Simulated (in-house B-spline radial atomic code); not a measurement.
Radial electron density of the actinium ion Ac⁸⁺, [Xe] 4f14 5d10 6s2 6p1. Level of theory: scalar-relativistic (X2C) PBE, spin-polarised, spherical fractional occupations, Fermi nucleus of rms radius 5.66974 fm; calculated with an all-electron radial atomic-structure program (B-spline basis).

One-electron X2C: radii and densities carry no picture-change correction, so inner-shell <1/r> comes out high (for 1s by about 2 % at Z = 33, 5 % at 54, 10 % at 75, 30 % at 118) and <r> low.

Columns: r (bohr), 4πr²n(r) (electrons per bohr), bar.

```
0.000225    5.223 #
0.000279    6.886 ##
0.000347    9.051 ##
0.000431    11.81 ###
0.000535    15.31 ####
0.000664    19.74 #####
0.000825    25.33 ######
 0.00102     32.1 ########
 0.00127    40.65 ##########
 0.00158    50.88 #############
 0.00196     62.7 ################
 0.00244    76.28 ####################
 0.00303    90.79 #######################
 0.00376    105.4 ###########################
 0.00467    118.9 ##############################
  0.0058    129.3 #################################
  0.0072    134.7 ##################################
 0.00895    133.9 ##################################
  0.0111    127.3 #################################
  0.0138    117.9 ##############################
  0.0171    111.6 #############################
  0.0213    115.1 #############################
  0.0264    131.5 ##################################
  0.0328    155.4 ########################################
  0.0408    172.1 ############################################
  0.0507    167.9 ###########################################
  0.0629    147.6 ######################################
  0.0781    135.3 ###################################
  0.0971    148.2 ######################################
   0.121    164.9 ##########################################
    0.15    148.6 ######################################
   0.186    110.7 ############################
   0.231    99.05 #########################
   0.287    114.5 #############################
   0.356    107.6 ############################
   0.442    70.92 ##################
    0.55    42.77 ###########
   0.682    35.12 #########
   0.848    28.99 #######
    1.05    18.46 #####
    1.31    9.373 ##
    1.62    4.423 #
    2.02    1.627 
    2.51   0.3887 
    3.11  0.05084 
    3.86 0.002894 
     4.8    6e-05 
    5.96 3.156e-07
```

On this grid the curve has 4 maxima, near 0.0072, 0.0408, 0.121, 0.287 bohr.

The 6p up radial function P(r) = rR(r), positive near the nucleus:

| r (bohr) | P |
| --- | --- |
| 0.000431 | 0.001037 |
| 0.000664 | 0.00185 |
| 0.00102 | 0.00334 |
| 0.00158 | 0.006195 |
| 0.00244 | 0.01156 |
| 0.00376 | 0.02155 |
| 0.0058 | 0.03968 |
| 0.00895 | 0.07054 |
| 0.0138 | 0.1166 |
| 0.0213 | 0.1686 |
| 0.0328 | 0.1858 |
| 0.0507 | 0.0927 |
| 0.0781 | -0.1287 |
| 0.121 | -0.2488 |
| 0.186 | 0.05529 |
| 0.287 | 0.3565 |
| 0.442 | -0.1309 |
| 0.682 | -0.5178 |
| 1.05 | 0.2921 |
| 1.62 | 0.9425 |
| 2.51 | 0.4544 |
| 3.86 | 0.04791 |

Cost: the run behind this needed 0.23 s of wall time on one thread (processor not recorded).
